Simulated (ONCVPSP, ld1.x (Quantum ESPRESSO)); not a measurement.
**Pseudopotentials across the periodic table**

Generated with ld1.x 7.5 (TM, RRKJ, ultrasoft, PAW), atompaw 4.2 or ONCVPSP 4.0.1. The cutoff is in Ry: for ld1.x and atompaw files where the sum of valence levels is converged to 10 mRy in a Bessel basis, for ONCV files where the hardest occupied wave has 1 mHa per electron of residual kinetic energy. The error is the largest all-electron minus pseudo excitation energy over each file’s own four to seven test configurations (ionisations up to +4, promotions, holes and added fractions of an electron), all of which were solved. The labels leave out finer settings (local radius, basis sizes, second energies), which also bear on the numbers. Spin-polarised tests are not counted. The rows are a selection from randomly drawn settings: files with unsolved tests, undetermined cutoffs or missed reference levels are left out.

A true bound ghost makes a file unfit for plane-wave use even where its test errors are small: the radial tests pick states by their node count and pass the ghost by.

```csv
element,potential,cutoff (Ry),largest error (meV),bound ghosts
N,"ONCV, LDA (Perdew-Wang 92), scalar-relativistic, rc 0.95/1.30 (sp), local smoothed, core correction no, reference 2s2 2p3, qcut 7.7/11.3, projectors 1/1",74,+416,none
F,"ONCV, LDA (Perdew-Zunger), non-relativistic, rc 0.80/1.75/1.60 (spd), local smoothed, core correction yes, reference 2s2 2p5, qcut 10/7.3/5.7, projectors 2/1/2",86,+2212,none
Ar,"ONCV, PBE, non-relativistic, rc 1.15/1.35/1.35 (spd), local smoothed, core correction yes, reference 3s2 3p6, qcut 6.1/5.3/7.6, projectors 3/2/2",36,+48,s
Ti,"ONCV, Wu-Cohen, scalar-relativistic, rc 1.95/1.60/2.20 (spd), local smoothed, core correction no, reference 3s2 3p6 3d2 4s2, qcut 5.7/8.3/7, projectors 2/3/2",42,+152,none
Eu,"ONCV, PBE, scalar-relativistic, rc 2.45/2.95/2.35 (spd), local smoothed, core correction yes, reference 5s2 5p6 5d1 6s1 6p1, qcut 6.4/5.5/4.3, projectors 3/2/2",23,+9.1,none
Au,"RRKJ, PBE, scalar-relativistic, rc 2.04/2.76/1.40 (spd), local p, core correction no, reference 5d10 6s1 6p0",90,-1233,none
Ra,"ONCV, PBE, scalar-relativistic, rc 2.75/3.40/2.75 (spd), local d, core correction yes, reference 6s2 6p6 7s1.75 7p0.25, qcut 5.2/5.1/4.1, projectors 2/3/0",16,-18,none
```

Q: Fill in the row for Hf: ONCV, LDA (Perdew-Wang 92), scalar-relativistic, rc 2.15/2.85/3.00 (spd), local smoothed, core correction yes, reference 5d2 6s1.5, qcut 2.7/2.9/5.3, projectors 2/2/2.

A: cutoff 35 Ry, largest error -9.3 meV, bound ghosts: s, p.

Q: Fill in the row for Ne: ONCV, PW91, scalar-relativistic, rc 0.70/1.15/0.95 (spd), local smoothed, core correction no, reference 2s2 2p6, qcut 11.2/9.4/11.2, projectors 2/2/2.

A: cutoff 131 Ry, largest error +901 meV, bound ghosts: none.

Q: Fill in the row for Cr: RRKJ, BP86, scalar-relativistic, rc 2.10/1.15/1.40 (spd), local p, core correction yes, reference 3p6 3d4 4s0 4p0.

A: cutoff 90 Ry, largest error -100 meV, bound ghosts: s.

Time and hardware: 10 timed runs behind this took 1.6 to 8.5 s of wall time each (median 4.6 s), on one thread (processor not recorded).
